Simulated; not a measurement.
Start from `COC(F)C(F)F` and change one atom or group to get `COC(C)F`.

PBE0-D4/def2-TZVP geometries, multiplicity 1. Each molecule was computed in one conformer, which needn't be the lowest.

```
                                        property  `COC(F)C(F)F`
           HOMO–LUMO gap (B3LYP/def2-TZVPP) / eV           9.50
  zero-point energy (PBE0-D4/def2-TZVP) / kJ/mol          227.0
  size of the dipole moment (PBE/def2-TZVPP) / D           3.18
         HOMO–LUMO gap (ωB97M-V/def2-TZVPP) / eV          14.03
           LUMO energy (ωB97M-V/def2-TZVPP) / eV           2.74
size of the dipole moment (B3LYP/def2-TZVPP) / D           3.42
```

(1) What does the change do to each property? (Estimate.)

Results:

(1) Computed: 
```tsv
property	`COC(C)F`	shift
HOMO–LUMO gap (B3LYP/def2-TZVPP) / eV	9.21	-0.29
zero-point energy (PBE0-D4/def2-TZVP) / kJ/mol	265.1	38.1
size of the dipole moment (PBE/def2-TZVPP) / D	1.43	-1.75
HOMO–LUMO gap (ωB97M-V/def2-TZVPP) / eV	13.70	-0.33
LUMO energy (ωB97M-V/def2-TZVPP) / eV	2.98	0.24
size of the dipole moment (B3LYP/def2-TZVPP) / D	1.54	-1.88
```

With PBE0 the HOMO rises by 0.57 eV and the LUMO rises by 0.29 eV, so the gap narrows by about 0.28 eV. PBE moves the HOMO by 0.53 eV and ωB97M-V by 0.56 eV. Dipoles are sizes alone; their direction can turn.

B3LYP here is the variant with VWN-RPA as its local correlation; programs differ in this.

Positive LUMOs are unbound, so they and the gaps depend on the basis.

Wall-clock times of runs on species here (12 atoms): PBE0-D4/def2-TZVPP single point (2 runs), 2.2 to 2.9 s each; B97M-V/def2-TZVPP single point (2 runs), 6.5 to 10 s each; wB97M-V/def2-TZVPP single point (2 runs), 7.5 to 12 s each; PBE0-D4/def2-TZVP relaxation (2 runs), 18 to 22 s each; PBE0-D4/def2-TZVP vibrational analysis (2 runs), 2.2 to 2.6 min each. They ran on 4 to 8 threads of Arm Neoverse V2 (where recorded). Some hosts were shared, and the program was a development build.
